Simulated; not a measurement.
Reactions of BH7N2Si (`NB[SiH2]N`).

Program: an electronic-structure code. Geometries: PBE0-D4/def2-TZVP. ΔE: electronic, gas phase. CCSD(T)/CBS adds triple-zeta CCSD(T) − MP2 to the extrapolated MP2 energy (def2 sets, frozen cores). This one scheme is used for every species, atoms too. Open shells (•) are unrestricted, without spin–orbit coupling. Spin–orbit coupling would lower the free atoms: a little for B, Si. def2 core potentials past Kr. Bonds to Sb, Sn are less sure, by a few kJ/mol each and by 10 to 20 or more in all where they break to atoms, as the def2 sets lack core-valence functions. Each species was taken in one conformer, which may not be the lowest.

```tsv
reaction	HF/CBS(def2) (kJ/mol)
`NB[SiH2]N` + `C[SiH](F)[SnH3]` → `N[BH][SnH3]` + `C[SiH](F)[SiH2]N`	10
`NB[SiH2]N` + disilane → `NB[SiH2][SiH3]` + `N[SiH3]`	-14
`NB[SiH2]N` + ethylene → `C=C[SiH2]BN` + NH₃	48
`NB[SiH2]N` + SiH₄ → `NB[SiH2][SiH3]` + NH₃	46
`NB[SiH2]N` → B• + 7 H• + 2 N• + Si•	2714
`NB[SiH2]N` + `PS` → `NBPS` + `N[SiH3]`	-31
`NB[SiH2]N` + `Cl[SiH2][SbH2]` → `NB[SiH2]Cl` + `N[SiH2][SbH2]`	-13
`NB[SiH2]N` + `FCS[SiH3]` → `N[SiH2]CS[SiH3]` + `NBF`	-258
`NB[SiH2]N` + CH₄ → `CB[SiH2]N` + NH₃	138
`NB[SiH2]N` + `O=CO` → `N[SiH2]OC=O` + `BN`	-151
```

Give the CCSD(T)/CBS values in the same order. (Best estimate.)

Computed: 8, -15, 34, 24, 3762, -31, -11, -252, 141, -130 kJ/mol.

Largest T1 diagnostic: 0.016, for `O=CO`.

Wall times of runs on species here (4 to 14 atoms): PBE0-D4/def2-TZVP relaxation (24 runs), 0.85 s to 2.5 min each on 2 to 4 threads, plus one NVIDIA H100 GPU for one of the runs; PBE0-D4/def2-TZVP vibrational analysis (19 runs), 1.7 s to 3.1 min each on 2 to 4 threads. They ran on various AMD EPYC, Arm Neoverse and Intel Xeon processors (where recorded). Some hosts and some GPUs were shared, so the times are rough. The program was a development build.
